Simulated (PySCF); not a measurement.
Br₂Si, charge +1, doublet, geometry from GFN2-xTB (a state made from the parent by changing its charge; the spin is typed, not shown lowest), with bond 3-1 at 3.0 times its length.

PySCF was given this input:
```python
from pyscf import gto, scf, dft

mol = gto.Mole()
mol.atom = '''
    Si   -0.01521577   -0.00237586    0.77983544
    Br    1.07276535   -1.63797801   -0.14008693
    Br   -3.16960558    4.92153677   -2.07521263
'''
mol.basis = '6-31g'
mol.charge = 1
mol.spin = 1
mol.verbose = 5
mol.build()

mf = dft.UKS(mol)
mf.xc = 'pbe0'
mf.kernel()
mo_i, mo_e, stable_i, stable_e = mf.stability(internal=True, external=False, return_status=True, nroots=6, tol=1e-6)
print('internally stable:', stable_i, ' externally stable:', stable_e)
if not stable_i:
    umf = mf.copy()
    umf.scf_summary = {}
    umf.kernel(umf.make_rdm1(mo_i, mf.mo_occ))
mf.analyze()
```

Task: What is the computed <S^2> (PBE0/6-31G run with PySCF)?

Result: 0.751

Task: What nuclear repulsion energy does PBE0/6-31G give?

Result: 239.9330 Eh

Task: Estimate the total energy that PBE0/6-31G returns for this input.

Result: -5435.9377 Eh

Task: What number of basis functions does PBE0/6-31G give?

Result: 67

Task: Estimate the HOMO energy that PBE0/6-31G returns for this input.

Result: -10.74 eV

These values belong to the state on which the SCF converged, which isn't shown to be the lowest.
